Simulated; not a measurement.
Initial-state core-level shifts of neutral berkelium when its valence configuration changes from [Rn] 5f9 7s2. Method: Dirac Kohn-Sham, PBE, spin-unpolarised, spherical densities, finite nucleus; open shells fill j = l - 1/2 first; Fermi nuclear charge, rms radius 5.82 fm (estimated from 0.836 A^(1/3) + 0.57 fm); computed with a radial shooting solver on a logarithmic mesh with Libxc functionals. Shifts are changes of the shell-averaged eigenvalues in eV (positive: less bound); the change of the density at the nucleus, which sets a Mossbauer isomer shift, is in e/bohr^3, on a base of 9.453e+06.

valence               3s       4p       5p       6s  density at nucleus
5f9.5 7s1.5       +2.439   +2.441   +2.427   +1.930              -175.6
5f8 6d1 7s2       -4.965   -4.945   -4.827   -3.328              +184.6
5f9 6d1 7s1       +0.417   +0.420   +0.439   +0.533              -203.5
5f8 7s2 7p1       -7.248   -7.230   -7.128   -5.719              +269.7
5f9 7s1 7p1       -1.194   -1.198   -1.203   -1.256              -169.8
5f8.5 7s2 7p0.5   -3.493   -3.489   -3.452   -2.822              +126.7
5f7 7s2 7p2      -15.363  -15.283  -14.958  -11.618              +595.7
5f7 6d2 7s2      -10.297  -10.226   -9.893   -6.508              +385.5

Run times: 9 timed runs behind this took 0.16 to 0.23 s of wall time each (median 0.17 s), on one thread (processor not recorded).
